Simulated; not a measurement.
All-electron atom: Hs+ in [Rn] 5f14 6d6 7s1 (not the ground configuration).

Method: scalar-relativistic Kohn-Sham, SCAN, spin-polarised, spherical densities, finite nucleus; open shells are filled with parallel spins first (spin-orbit coupling, left out, can overturn this in heavy ions); meta-GGA in the generalised Kohn-Sham scheme; Fermi nuclear charge, rms radius 5.97 fm (estimated from 0.836 A^(1/3) + 0.57 fm); computed with a radial shooting solver on a logarithmic mesh with Libxc functionals.

Energy parts (hartree):
| part | energy |
|---|---|
| total | -42531.1956 |
| kinetic | 54628.7707 |
| electron-nucleus | -111828.7046 |
| Hartree | 15306.1327 |
| exchange-correlation | -637.3943 |

Orbitals (lengths in bohr, moments of r in powers of bohr):
orbital  occ.  eigenvalue (hartree)      <r>       <r^4>
1s up       1             -6405.480  0.01051   7.846e-08
1s down     1             -6405.479  0.01051   7.846e-08
2s up       1             -1282.679  0.04406   9.783e-06
2s down     1             -1282.676  0.04406   9.783e-06
2p up       3             -988.1446  0.04358  0.00001108
2p down     3             -988.1412  0.04358  0.00001108
3s up       1             -340.9371   0.1146   0.0003460
3s down     1             -340.9359   0.1146   0.0003460
3p up       3             -261.7075   0.1231   0.0004872
3p down     3             -261.7060   0.1231   0.0004872
3d up       5             -209.6212   0.1133   0.0003900
3d down     5             -209.6184   0.1133   0.0003900
4s up       1             -95.71429   0.2448    0.006516
4s down     1             -95.70974   0.2448    0.006516
4p up       3             -69.99091   0.2717     0.01015
4p down     3             -69.98752   0.2717     0.01015
4d up       5             -50.05944   0.2807     0.01240
4d down     5             -50.05508   0.2807     0.01240
4f up       7             -31.03522   0.2680     0.01166
4f down     7             -31.03059   0.2680     0.01166
5s up       1             -23.96960   0.4884     0.09837
5s down     1             -23.95833   0.4885     0.09845
5p up       3             -15.55306   0.5596      0.1735
5p down     3             -15.54554   0.5596      0.1734
5d up       5              -8.42025   0.6355      0.3090
5d down     5              -8.41263   0.6352      0.3076
5f up       7              -1.89194   0.8032       1.031
5f down     7              -1.87127   0.7981      0.9910
6s up       1              -4.13097    1.032       1.999
6s down     1              -4.08506    1.029       1.977
6p up       3              -2.06085    1.302       5.342
6p down     3              -1.99371    1.295       5.212
6d up       5              -0.52218    1.984       36.08
6d down     1              -0.42046    1.975       38.25
7s up       1              -0.59054    2.624       87.63

The highest occupied level is 6d down at -11.441 eV. Spin moment in Bohr magnetons: 5. The density falls to 0.001 e/bohr^3 at r = 4.23 bohr. Summed over all electrons, <r^2> = 69.62 bohr^2, which gives a Langevin (diamagnetic) susceptibility term of -55.1 x 10^-6 cm^3/mol.

Empty levels of this run are not shown, since the potential may be unsettled where no density lies.

Time and hardware: the run behind this needed 0.33 s (wall time) on one thread (processor not recorded).
